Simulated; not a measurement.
Species: Mc. Configuration: [Rn] 5f14 6d10 7s2 7p3 (a chosen configuration; the ground configuration is not known).

Method: scalar-relativistic Kohn-Sham, BLYP, spin-polarised, spherical densities, point nucleus; open shells are filled with parallel spins first (spin-orbit coupling, left out, can overturn this in heavy ions); computed with a radial shooting solver on a logarithmic mesh with Libxc functionals.

Energy parts (hartree):
part                        energy
total                  -50659.7254
kinetic                 70748.2969
electron-nucleus      -138451.3772
Hartree                 17767.3534
exchange-correlation     -723.9985

Orbitals (lengths in bohr, moments of r in powers of bohr; r(max) is where P^2 peaks; r(90%) holds 90 % of the orbital's charge):
1s up: occ. 1; eigenvalue (hartree) -7688.523; <r^2> 0.0001246; <r> 0.009175; r(max) 0.004770; r(90%) 0.0177
1s down: occ. 1; eigenvalue (hartree) -7688.523; <r^2> 0.0001246; <r> 0.009175; r(max) 0.004770; r(90%) 0.0177
2s up: occ. 1; eigenvalue (hartree) -1588.575; <r^2> 0.001810; <r> 0.03870; r(max) 0.03209; r(90%) 0.0615
2s down: occ. 1; eigenvalue (hartree) -1588.575; <r^2> 0.001810; <r> 0.03870; r(max) 0.03209; r(90%) 0.0615
2p up: occ. 3; eigenvalue (hartree) -1154.270; <r^2> 0.001989; <r> 0.04013; r(max) 0.03070; r(90%) 0.0662
2p down: occ. 3; eigenvalue (hartree) -1154.269; <r^2> 0.001989; <r> 0.04013; r(max) 0.03070; r(90%) 0.0662
3s up: occ. 1; eigenvalue (hartree) -428.3081; <r^2> 0.01192; <r> 0.1017; r(max) 0.09381; r(90%) 0.150
3s down: occ. 1; eigenvalue (hartree) -428.3077; <r^2> 0.01192; <r> 0.1017; r(max) 0.09381; r(90%) 0.150
3p up: occ. 3; eigenvalue (hartree) -313.2537; <r^2> 0.01491; <r> 0.1132; r(max) 0.1042; r(90%) 0.170
3p down: occ. 3; eigenvalue (hartree) -313.2532; <r^2> 0.01491; <r> 0.1132; r(max) 0.1042; r(90%) 0.170
3d up: occ. 5; eigenvalue (hartree) -250.2107; <r^2> 0.01282; <r> 0.1048; r(max) 0.08665; r(90%) 0.162
3d down: occ. 5; eigenvalue (hartree) -250.2103; <r^2> 0.01282; <r> 0.1048; r(max) 0.08665; r(90%) 0.162
4s up: occ. 1; eigenvalue (hartree) -124.1817; <r^2> 0.05328; <r> 0.2171; r(max) 0.2086; r(90%) 0.311
4s down: occ. 1; eigenvalue (hartree) -124.1810; <r^2> 0.05328; <r> 0.2171; r(max) 0.2086; r(90%) 0.311
4p up: occ. 3; eigenvalue (hartree) -87.15313; <r^2> 0.06979; <r> 0.2479; r(max) 0.2377; r(90%) 0.357
4p down: occ. 3; eigenvalue (hartree) -87.15248; <r^2> 0.06979; <r> 0.2479; r(max) 0.2377; r(90%) 0.357
4d up: occ. 5; eigenvalue (hartree) -63.20426; <r^2> 0.07543; <r> 0.2563; r(max) 0.2408; r(90%) 0.377
4d down: occ. 5; eigenvalue (hartree) -63.20359; <r^2> 0.07542; <r> 0.2563; r(max) 0.2408; r(90%) 0.377
4f up: occ. 7; eigenvalue (hartree) -41.47953; <r^2> 0.06769; <r> 0.2425; r(max) 0.2023; r(90%) 0.368
4f down: occ. 7; eigenvalue (hartree) -41.47889; <r^2> 0.06769; <r> 0.2425; r(max) 0.2023; r(90%) 0.368
5s up: occ. 1; eigenvalue (hartree) -33.27154; <r^2> 0.2035; <r> 0.4266; r(max) 0.4145; r(90%) 0.599
5s down: occ. 1; eigenvalue (hartree) -33.27033; <r^2> 0.2035; <r> 0.4266; r(max) 0.4145; r(90%) 0.599
5p up: occ. 3; eigenvalue (hartree) -20.90082; <r^2> 0.2810; <r> 0.5005; r(max) 0.4819; r(90%) 0.707
5p down: occ. 3; eigenvalue (hartree) -20.89972; <r^2> 0.2810; <r> 0.5005; r(max) 0.4819; r(90%) 0.707
5d up: occ. 5; eigenvalue (hartree) -12.08467; <r^2> 0.3579; <r> 0.5625; r(max) 0.5291; r(90%) 0.808
5d down: occ. 5; eigenvalue (hartree) -12.08330; <r^2> 0.3579; <r> 0.5624; r(max) 0.5291; r(90%) 0.808
6s up: occ. 1; eigenvalue (hartree) -6.57894; <r^2> 0.8146; <r> 0.8556; r(max) 0.8115; r(90%) 1.20
6s down: occ. 1; eigenvalue (hartree) -6.57580; <r^2> 0.8147; <r> 0.8556; r(max) 0.8115; r(90%) 1.20
5f up: occ. 7; eigenvalue (hartree) -4.08538; <r^2> 0.4979; <r> 0.6561; r(max) 0.5770; r(90%) 0.981
5f down: occ. 7; eigenvalue (hartree) -4.08348; <r^2> 0.4978; <r> 0.6561; r(max) 0.5770; r(90%) 0.981
6p up: occ. 3; eigenvalue (hartree) -3.13519; <r^2> 1.298; <r> 1.078; r(max) 0.9942; r(90%) 1.53
6p down: occ. 3; eigenvalue (hartree) -3.13241; <r^2> 1.296; <r> 1.077; r(max) 0.9944; r(90%) 1.53
6d up: occ. 5; eigenvalue (hartree) -0.78396; <r^2> 2.504; <r> 1.479; r(max) 1.254; r(90%) 2.19
6d down: occ. 5; eigenvalue (hartree) -0.77339; <r^2> 2.454; <r> 1.466; r(max) 1.252; r(90%) 2.16
7s up: occ. 1; eigenvalue (hartree) -0.69524; <r^2> 4.722; <r> 2.050; r(max) 1.800; r(90%) 2.96
7s down: occ. 1; eigenvalue (hartree) -0.66482; <r^2> 4.619; <r> 2.027; r(max) 1.785; r(90%) 2.92
7p up: occ. 3; eigenvalue (hartree) -0.16572; <r^2> 12.21; <r> 3.260; r(max) 2.667; r(90%) 4.89
7p down: occ. 0; eigenvalue (hartree) -0.12206; <r^2> 13.07; <r> 3.351; r(max) 2.659; r(90%) 5.11

The highest occupied level is 7p up at -4.509 eV. The density falls to 0.001 e/bohr^3 at r = 4.91 bohr.

The calculation behind this needed 0.35 s of wall time on one thread (processor not recorded).
